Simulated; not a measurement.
The astatine ion At3+, 82 electrons, occupied as [Hg] 6p2.

Calculated with a radial shooting solver on a logarithmic mesh with Libxc functionals: scalar-relativistic Kohn-Sham, r2SCAN, spin-polarised, spherical densities, finite nucleus; open shells are filled with parallel spins first (spin-orbit coupling, left out, can overturn this in heavy ions); meta-GGA in the generalised Kohn-Sham scheme; Fermi nuclear charge, rms radius 5.5391 fm.

Energy parts (hartree):
| part | energy |
|---|---|
| total | -22860.6027 |
| kinetic | 26100.7234 |
| electron-nucleus | -57176.4085 |
| Hartree | 8625.8554 |
| exchange-correlation | -410.7730 |

Orbitals (lengths in bohr, moments of r in powers of bohr):
orbital  occ.  eigenvalue (hartree)      <r^2>      <r>       <r^4>
1s up       1             -3528.034  0.0003253  0.01529   2.957e-07
1s down     1             -3528.031  0.0003253  0.01529   2.957e-07
2s up       1             -641.7174   0.004909  0.06430  0.00004199
2s down     1             -641.7172   0.004909  0.06430  0.00004199
2p up       3             -546.0144   0.004237  0.05883  0.00003574
2p down     3             -546.0129   0.004237  0.05883  0.00003574
3s up       1             -157.8904    0.03146   0.1658    0.001493
3s down     1             -157.8895    0.03146   0.1658    0.001493
3p up       3             -130.6277    0.03291   0.1684    0.001697
3p down     3             -130.6264    0.03291   0.1684    0.001697
3d up       5             -103.9938    0.02733   0.1529    0.001307
3d down     5             -103.9925    0.02733   0.1529    0.001307
4s up       1             -38.32320     0.1487   0.3632     0.03176
4s down     1             -38.32068     0.1487   0.3632     0.03176
4p up       3             -29.35826     0.1710   0.3880     0.04291
4p down     3             -29.35572     0.1709   0.3880     0.04290
4d up       5             -19.31267     0.1902   0.4062     0.05648
4d down     5             -19.30974     0.1901   0.4062     0.05645
4f up       7              -8.34328     0.2072   0.4178     0.08105
4f down     7              -8.33993     0.2071   0.4177     0.08099
5s up       1              -8.08969     0.6995   0.7907      0.6968
5s down     1              -8.08188     0.7003   0.7912      0.6981
5p up       3              -5.50619     0.9021   0.8955       1.191
5p down     3              -5.50110     0.9017   0.8956       1.186
5d up       5              -2.59914      1.430    1.117       3.285
5d down     5              -2.58795      1.405    1.108       3.120
6s up       1              -1.79105      3.892    1.868       21.73
6s down     1              -1.70471      3.749    1.832       20.22
6p up       2              -1.22988      5.614    2.243       45.34
6p down     0              -1.12160      5.508    2.220       43.97
6d up       0              -0.62484      11.02    3.122       183.3
7s up       0              -0.59929      17.57    3.959       436.9
6d down     0              -0.51675      10.78    3.091       178.0
5f up       0              -0.46279      8.703    2.676       148.9

The highest occupied level is 6p up at -33.467 eV. Summed over all electrons, <r^2> = 46.55 bohr^2, which gives a Langevin (diamagnetic) susceptibility term of -36.9 x 10^-6 cm^3/mol. The density falls to 0.001 e/bohr^3 at r = 3.74 bohr.

Time and hardware: the run behind this took 0.39 s of wall time on one thread (processor not recorded).
